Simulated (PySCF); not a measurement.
**Core-level binding energies of `BC#CC#CC`**

Species: C5H5B.
Geometry (GFN2-xTB, Å), atoms numbered from 1 in this order:
```
atom  x, y, z in Å
B1    -2.767    0.570    2.493
C2    -1.651    0.342    1.541
C3    -0.729    0.152    0.763
C4     0.294   -0.059   -0.096
C5     1.211   -0.249   -0.861
C6     2.301   -0.473   -1.774
H7    -2.876    1.611    3.019
H8    -3.526   -0.295    2.714
H9     2.784   -1.426   -1.555
H10    1.926   -0.497   -2.798
H11    3.038    0.326   -1.687
```

Theory: delta-SCF UKS SCAN, pcX-2 on the ionised atom, pcseg-1 elsewhere, spin-free X2C (PySCF 2.14.0). These are vertical core ionisation energies against the vacuum level, from separate self-consistent calculations with and without the core hole.

Task: Give the core binding energies atom by atom.

Result: 
| atom(s) | bonded to | level | binding energy (eV) | above the level's lowest (eV) | count |
| --- | --- | --- | --- | --- | --- |
| C2 | C (triple bond) and B | C 1s | 289.78 | 0.00 | 1 |
| C3 | C (triple bond) and C | C 1s | 290.97 | +1.19 | 1 |
| C4 | C (triple bond) and C | C 1s | 290.85 | +1.07 | 1 |
| C5 | C (triple bond) and C | C 1s | 290.56 | +0.78 | 1 |
| C6 | C and 3 H | C 1s | 291.89 | +2.11 | 1 |

The listed C 1s values span 2.11 eV, from C2 (bonded to C (triple bond) and B) to C6 (bonded to C and 3 H). The widest gap between neighbouring values is 0.92 eV, between 290.97 and 291.89 eV. Summing the Pauling electronegativity differences to the bonded atoms, each weighted by its formal bond order, gives -0.51 for the lowest site and -1.05 for the highest; the largest sum, 0.00, belongs to C3, 0.92 eV below the top. The smallest sum, -1.05, belongs to C6, 2.11 eV above the lowest.

Task: What is the longest wavelength that can ionise C 1s of C3 vertically?

Result: λ = hc/E = 12398.42 eV Å / 290.97 eV = 42.611 Å.

Not every level is listed. Spin contamination (⟨S²⟩ against 0.75 for a pure doublet) is marked for C 1s of C2 (0.87), C 1s of C3 (0.93), C 1s of C4 (0.89) and C 1s of C5 (0.93), which makes these values less certain. No level of boron is listed. Isolated species at its GFN2-xTB geometry, gas phase.

Run time: the PySCF run behind this (11 atoms in its input) took 35 s (wall time) on one thread (processor not recorded).
